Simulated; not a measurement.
Reaction (SMILES): CSB(C)C → [CH2]B(C)SC + H atom (the C-H bond at the site shown breaks; other sites are not compared here)
Structures are relaxed separately at B3LYP-D3(BJ)/def2-TZVP, one conformer each, not searched for the lowest.

Wanted: bond dissociation energy (electronic energy difference), in kcal/mol. Valence correlation only, unless marked. Open shells are spin-unrestricted. Spin-orbit coupling is left out. Non-relativistic. CBS marks a two-point X^-3 extrapolation of the correlation energy; Hartree-Fock from the larger set.

Level to compare with: CCSD(T)/CBS(cc-pV(T+d)Z,cc-pV(Q+d)Z), 102.7 kcal/mol. It is a level with limits of its own, and the differences hold the functionals' basis error too.

Q: Rank these functionals by how close they come to CCSD(T)/CBS(cc-pV(T+d)Z,cc-pV(Q+d)Z), closest first: r2SCAN/def2-TZVPD; B97M-V/def2-TZVPD; wB97M-V/def2-TZVPD; PBE0/def2-TZVPD.

A: wB97M-V/def2-TZVPD (range-separated hybrid meta-GGA with VV10, 101.8 kcal/mol, difference -0.9), B97M-V/def2-TZVPD (meta-GGA with VV10, 99.8 kcal/mol, difference -2.9), PBE0/def2-TZVPD (global hybrid, 98.3 kcal/mol, difference -4.4), r2SCAN/def2-TZVPD (meta-GGA, 97.0 kcal/mol, difference -5.7)
